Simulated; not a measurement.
Results of a calculation; reference values are marked as such.
Ionisation ladder of tin, from Sn XLV to Sn L. Each ion is in the ground configuration listed by NIST, and IE = E(next ion) - E(this ion), with E = 0 for the bare nucleus. Level of theory: scalar-relativistic Kohn-Sham, PBE, spin-unpolarised, spherical densities, point nucleus (a radial shooting solver on a logarithmic mesh with Libxc functionals).

species    configuration  E (hartree)  IE, Delta-SCF (eV)  -e(HOMO) (eV)  HOMO  IE, NIST (eV)       kind  error (eV)
Sn XLV      [He] 2s2 2p2  -3710.83796              7383.4         7273.1    2p           7531  semi-emp.      -147.6
Sn XLVI     [He] 2s2 2p1  -3439.50360              7607.4         7496.7    2p           7790     theory      -182.6
Sn XLVII        [He] 2s2  -3159.93796              8125.8         8032.9    2s           8103  semi-emp.       +22.8
Sn XLVIII       [He] 2s1  -2861.32178              8308.5         8219.2    2s         8307.0     theory        +1.5
Sn XLIX             [He]  -2555.99035               34404          34007    1s        34257.1     theory      +147.3
Sn L                 1s1  -1291.65032               35148          34796    1s        35192.5     theory       -44.9

Reference values: NIST Atomic Spectra Database (exp. = measured, semi-emp. = semi-empirical, theory = theoretical value adopted there). The ionisation energy per charge of the ion left behind rises most, in proportion, at Sn XLIX ([He]), from 173.09 to 702.13 eV. Spin polarisation and multiplet splitting are left out, so open shells lie too high by an amount that depends on their filling. Spin-orbit splitting is averaged out at the scalar-relativistic level. Nuclear size, the Breit interaction and QED, all absent here, shift the 1s and 2s values of heavy ions.

Beside tabulated values, note that spin-unpolarised runs miss the spin-polarisation part of the exchange energy of open shells.

Run times: 6 timed runs behind this needed 0.02 to 0.04 s of wall time each (median 0.03 s), on one thread (processor not recorded).
